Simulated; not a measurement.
`[SiH3]O[SiH](Br)O[SiH3]` + `CCCO` → `CCCO[SiH3]` + `O[SiH](Br)O[SiH3]`  (ligand exchange at the Si–O bond)

Gas-phase electronic energies from the program, PBE0-D4/def2-TZVP geometries. CCSD(T)/CBS adds triple-zeta CCSD(T) − MP2 to the extrapolated MP2 energy (def2 sets, frozen cores). DFT in def2-TZVPP. B3LYP here is the variant with VWN-RPA as its local correlation; programs differ in this. For Br outer-core shells are correlated without core-valence functions, which leaves a few kJ/mol of doubt a bond. Scalar relativity is left out up to krypton. One conformer a species, not always the lowest.

```json
{"level": "PBE-D4", "ΔE (kcal/mol)": "3.2", "difference from CCSD(T)/CBS": "-0.9"}
{"level": "r2SCAN-D4", "ΔE (kcal/mol)": "3.3", "difference from CCSD(T)/CBS": "-0.8"}
{"level": "PBE0-D4", "ΔE (kcal/mol)": "3.8", "difference from CCSD(T)/CBS": "-0.3"}
{"level": "B3LYP-D4", "ΔE (kcal/mol)": "4.2", "difference from CCSD(T)/CBS": "0.1"}
{"level": "ωB97X-V", "ΔE (kcal/mol)": "3.7", "difference from CCSD(T)/CBS": "-0.4"}
{"level": "ωB97M-V", "ΔE (kcal/mol)": "3.6", "difference from CCSD(T)/CBS": "-0.5"}
{"level": "B2PLYP", "ΔE (kcal/mol)": "3.3", "difference from CCSD(T)/CBS": "-0.8"}
{"level": "PBE", "ΔE (kcal/mol)": "2.5", "difference from CCSD(T)/CBS": "-1.6"}
{"level": "r2SCAN", "ΔE (kcal/mol)": "3.1", "difference from CCSD(T)/CBS": "-1.0"}
{"level": "PBE0", "ΔE (kcal/mol)": "3.1", "difference from CCSD(T)/CBS": "-1.0"}
{"level": "B3LYP", "ΔE (kcal/mol)": "3.1", "difference from CCSD(T)/CBS": "-1.0"}
{"level": "HF/def2-TZVPP", "ΔE (kcal/mol)": "4.5", "difference from CCSD(T)/CBS": "0.4"}
{"level": "MP2/def2-TZVPP", "ΔE (kcal/mol)": "3.6", "difference from CCSD(T)/CBS": "-0.5"}
{"level": "SCS-MP2/def2-TZVPP", "ΔE (kcal/mol)": "3.9", "difference from CCSD(T)/CBS": "-0.2"}
{"level": "CCSD/def2-TZVPP", "ΔE (kcal/mol)": "4.1", "difference from CCSD(T)/CBS": "0.0"}
{"level": "CCSD(T)/def2-TZVPP", "ΔE (kcal/mol)": "3.9", "difference from CCSD(T)/CBS": "-0.2"}
{"level": "HF/def2-QZVPP", "ΔE (kcal/mol)": "4.7", "difference from CCSD(T)/CBS": "0.6"}
{"level": "MP2/def2-QZVPP", "ΔE (kcal/mol)": "3.8", "difference from CCSD(T)/CBS": "-0.3"}
{"level": "SCS-MP2/def2-QZVPP", "ΔE (kcal/mol)": "4.0", "difference from CCSD(T)/CBS": "-0.1"}
{"level": "HF/CBS(def2)", "ΔE (kcal/mol)": "4.7", "difference from CCSD(T)/CBS": "0.6"}
{"level": "MP2/CBS(def2)", "ΔE (kcal/mol)": "3.8", "difference from CCSD(T)/CBS": "-0.3"}
{"level": "CCSD/CBS(def2)", "ΔE (kcal/mol)": "4.3", "difference from CCSD(T)/CBS": "0.2"}
{"level": "CCSD(T)/CBS", "ΔE (kcal/mol)": "4.1", "difference from CCSD(T)/CBS": "0"}
```

Largest T1 diagnostic among the species: 0.010.

The D4 term adds +1.1 kcal/mol with B3LYP and +0.7 kcal/mol with PBE0; it sums over pairs of atoms, weighted by their polarisabilities, and B3LYP, whose exchange is more repulsive, gets the larger term.

CCSD(T)/CBS has its own doubt, a few kJ/mol and more with outer-core shells, so smaller differences from it don't rank the levels.

Wall-clock times of runs on species here (10 to 15 atoms): PBE-D4/def2-TZVPP single point (4 runs), 1.9 to 2.8 s each on 2 to 4 threads, plus one NVIDIA H100 GPU for one of the runs; r2SCAN-D4/def2-TZVPP single point (4 runs), 2.1 to 4.9 s each on 2 to 4 threads, plus one NVIDIA H100 GPU for one of the runs; wB97X-V/def2-TZVPP single point (4 runs), 4.9 to 8 s each on 2 to 4 threads, plus one NVIDIA H100 GPU for one of the runs; wB97M-V/def2-TZVPP single point (4 runs), 4.7 to 12 s each on 2 to 4 threads, plus one NVIDIA H100 GPU for one of the runs; PBE0-D4/def2-TZVP relaxation (4 runs), 17 s to 4.5 min each on 2 to 4 threads, plus one NVIDIA H100 GPU for one of the runs; PBE0-D4/def2-TZVP vibrational analysis (2 runs), 2.4 to 3 min each on 2 to 4 threads. They ran on various AMD EPYC and Arm Neoverse processors (where recorded). Some hosts and some GPUs were shared, and the program was a development build.
